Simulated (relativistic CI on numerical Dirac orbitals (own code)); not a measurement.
# Rn⁺: q coefficients and field-shift factors

These numbers are calculated, not measured: Dirac-Coulomb-Breit CI, separate exchange-only KLI orbitals for each configuration, valence Slater integrals scaled by 0.85, P86 correlation energy added to each configuration, derivatives by finite differences, QED left out (own radial code, finite nucleus).

Configurations in the expansion (outside the closed core [Xe] 4f14 5d10): 6s2 6p5, 6s2 6p4 6d, 6s 6p6, 6s2 6p4 7s, 6s2 6p4 7p, 6s2 6p4 7d, 6s2 6p4 5f. Double excitations out of closed p, d and f shells are left out; levels of such configurations are missing from the list, as are those of other unlisted configurations, and high levels can miss mixing partners.

With x = (α/α₀)² − 1 an excitation energy changes as ω = ω₀ + qx; K = 2q/ω₀ is the relative enhancement. Terms are leading LS components, so labels can repeat. The field-shift factor is F = δν/δ⟨r²⟩ for the transition from the lowest level.

Lowest level 6s2 6p5 2P°_3/2.

| Level | ω₀ (cm⁻¹) | q (cm⁻¹) | F (GHz/fm²) |
| --- | --- | --- | --- |
| 6s2 6p5 2P°_1/2 | 32116.4 | 45780 | -14.8 |
| 6s2 6p4 7s 4P_5/2 | 77369.5 | -20910 | 58.2 |
| 6s2 6p4 7s 2P_3/2 | 79860.2 | -19740 | 53.6 |
| 6s2 6p4 7s 2S_1/2 | 87356.3 | -11630 | 38 |
| 6s2 6p4 6d 4D_5/2 | 87584.3 | -3520 | 19 |
| 6s2 6p4 6d 4D_3/2 | 87658.5 | -4305 | 19.6 |
| 6s2 6p4 6d 4D_7/2 | 87724.8 | -3674 | 19.3 |
| 6s2 6p4 6d 2P_1/2 | 88503.8 | -5336 | 20.9 |
| 6s2 6p4 6d 4F_9/2 | 89747.2 | -5675 | 20.4 |
| 6s2 6p4 6d 2F_7/2 | 92029.8 | -5925 | 20 |
| 6s2 6p4 6d 4P_1/2 | 94603.7 | -6761 | 22.5 |
| 6s2 6p4 7p 4P°_3/2 | 96662.1 | -15770 | 27.1 |
| 6s2 6p4 7p 4D°_5/2 | 97166.4 | -15480 | 27 |

For a near-neutral ion this model can misplace configurations by up to about 10,000 cm⁻¹ (more where the count of f electrons changes) and terms by 10 to 25 % of their spread. Rates follow the energies as ν³ (E1, M1) or ν⁵ (E2), so they and the lifetimes can be off by large factors. The fine structure of a lone outer electron comes out too small, for d and f at times inverted, and misplaced configurations move strength between like terms.

(1) Which transition from the lowest level has the largest |K|?

Results:

(1) 6s2 6p5 2P°_1/2 at 32116.4 cm⁻¹, K = 2.85.
